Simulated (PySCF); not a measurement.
Isomers of C4H8BF. Method used: PBE0-D3(BJ)/def2-SVP geometry optimisation, gas phase in PySCF 2.14.0. Energies are electronic, without zero-point or thermal terms, for one conformer each. No frequencies were run at this level. Point groups hold within 0.08 Å.

Question: Order them by energy at this level, lowest first, and give relative energies in kJ/mol.
A. `CB(C)/C=C\F`
B. `CB(C)/C=C/F`

Answer: B (0.0), A (2.6).

Neighbours about 10 kJ/mol apart or less (CB(C)/C=C/F and CB(C)/C=C\F) can change places with a better method, another conformer or zero-point energy. CB(C)/C=C/F and CB(C)/C=C\F are stereoisomers, 2.6 kJ/mol apart in the conformers taken.

```csv
SMILES,E (Eh),E rel (kJ/mol),dipole (D),point group,"A, B, C (MHz)"
CB(C)/C=C/F,-281.39957,0.0,0.77,near Cs,"6912, 1727, 1406"
CB(C)/C=C\F,-281.39858,2.6,1.27,near Cs,"6223, 2228, 1674"
```

Time and hardware: of two timed runs behind this (PBE0-D3(BJ)/def2-SVP geometry optimisation; inputs of 14 atoms), the shorter needed 51 s of wall time and the longer 82 s, on one thread of Arm Neoverse N1 or Arm Neoverse V2. The hosts were shared with other jobs.
